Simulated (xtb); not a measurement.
Here is a job for xtb.
```
$ xtb mol.xyz --gfn 2 --gbsa toluene --json

# file mol.xyz
20

C     -2.35120043    -1.27674156    -0.34643132
O     -1.49905331    -0.17147283    -0.46403798
Si     0.00031971     0.00348305     0.13674299
C      0.00478463     0.05212581     2.04643346
O      0.60965432     1.36457226    -0.50809365
C      0.07656315     2.65852392    -0.45234479
O      0.88609113    -1.22913671    -0.44267421
C      2.27194248    -1.41114068    -0.35381704
H     -1.83637703    -2.19297873    -0.63796567
H     -2.70483729    -1.38018781     0.68219784
H     -3.20270831    -1.10950683    -1.00685516
H     -0.72291189     0.76219536     2.43016166
H      0.97631051     0.34314263     2.43686273
H     -0.23624012    -0.91840604     2.47183131
H     -0.96874424     2.65837143    -0.76356558
H      0.65935611     3.28562621    -1.12783560
H      0.14473364     3.05763078     0.56249737
H      2.80022780    -0.51870423    -0.69145256
H      2.53604404    -2.25573748    -0.99107630
H      2.56459478    -1.62851473     0.67620299
```

Task: Predict the total energy from GFN2-xTB with GBSA(toluene) (xtb).

Result: -28.7391 Eh

Task: Estimate the HOMO-LUMO gap that GFN2-xTB with GBSA(toluene) returns for this input.

Result: 8.14 eV

Task: What dipole moment does GFN2-xTB with GBSA(toluene) give?

Result: 1.64 D

Task: Give the partial charges in atom order at the level GFN2-xTB with GBSA(toluene).

Result: C1 0.03, O2 -0.37, Si3 0.65, C4 -0.21, O5 -0.37, C6 0.03, O7 -0.37, C8 0.03, H9 0.04, H10 0.05, H11 0.06, H12 0.04, H13 0.04, H14 0.04, H15 0.04, H16 0.06, H17 0.05, H18 0.04, H19 0.06, H20 0.05
